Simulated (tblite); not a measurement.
C$_{4}$H$_{16}$Ga$_{2}$N$_{2}$, singlet, geometry from GFN2-xTB (such geometries of metal compounds can be far from the true shape); GFN1-xTB in tblite 0.6.0.

tblite was given this input:
```
$ tblite run mol.xyz --method gfn1 --charge 0 --spin 0 --etemp 2000 --json tblite.json --no-restart

# file mol.xyz
24

Ga     1.48602766    -0.02870464     0.00277676
Ga    -1.48602811     0.02870452    -0.00252355
N      0.02735221     1.41668289     0.00722239
H      0.04076898     2.03652069    -0.80235586
H      0.03768029     2.02679436     0.82422060
C      2.29678491    -0.04527347     1.85729481
H      2.90717867    -0.93629458     2.02914745
H      1.50838124    -0.03041697     2.61620418
H      2.94112821     0.82134301     2.03000868
C      2.28608292    -0.04324711    -1.85631290
H      2.89525504    -0.93410565    -2.03310112
H      2.92920581     0.82359563    -2.03223986
H      1.49282297    -0.02755555    -2.61019969
N     -0.02737561    -1.41668884     0.00583406
H     -0.03788947    -2.03578903    -0.80435127
H     -0.04063103    -2.02754412     0.82223400
C     -2.30342741     0.04358567     1.84909087
H     -2.94838423    -0.82318670     2.01870474
H     -2.91443469     0.93445089     2.01956597
H     -1.51774898     0.02803671     2.61080744
C     -2.27941464     0.04494146    -1.86445493
H     -2.92190140    -0.82173964    -2.04347534
H     -1.48345757     0.02993521    -2.61550753
H     -2.88795063     0.93596164    -2.04261408
```

### Question
Write the output that tblite gives for this input, abridged.

### Answer

```
xTB calculator
 | screened Coulomb repulsion
 | Coulomb electrostatics
 |  * isotropic Klopman-Ohno-Mataga-Nishimoto electrostatics
 |  * onsite third-order electrostatics
 | DFT-D3(BJ) dispersion correction

halogen bonding energy    0.0000000000000E+00 Eh
repulsion energy          2.9435892835138E-01 Eh
dispersion energy        -1.0661988582837E-02 Eh
number of electrons       4.8000000000000E+01 e
integral cutoff           4.0000000000000E+01 bohr

------------------------------------------------------------
  cycle        total energy    energy error   density error
------------------------------------------------------------
      1     -26.01529130320  -2.6298988E+01   5.8310030E-01
      2     -26.13341798594  -1.1812668E-01   3.1044800E-01
      3     -26.13422957147  -8.1158553E-04   6.8483615E-02
      4     -26.13727785858  -3.0482871E-03   1.6142866E-02
      5     -26.13831582578  -1.0379672E-03   2.9960862E-03
      6     -26.13835126758  -3.5441800E-05   3.8501161E-04
      7     -26.13835175649  -4.8891061E-07   1.6798838E-04
      8     -26.13835185352  -9.7032469E-08   4.6263482E-05
      9     -26.13835186308  -9.5581214E-09   5.3619639E-06
------------------------------------------------------------

electronic energy        -2.6422048802846E+01 Eh
total energy             -2.6138351863078E+01 Eh

Post processing:
 | Mayer-Wiberg bond orders

[Info] JSON dump of results written to 'tblite.json'
```
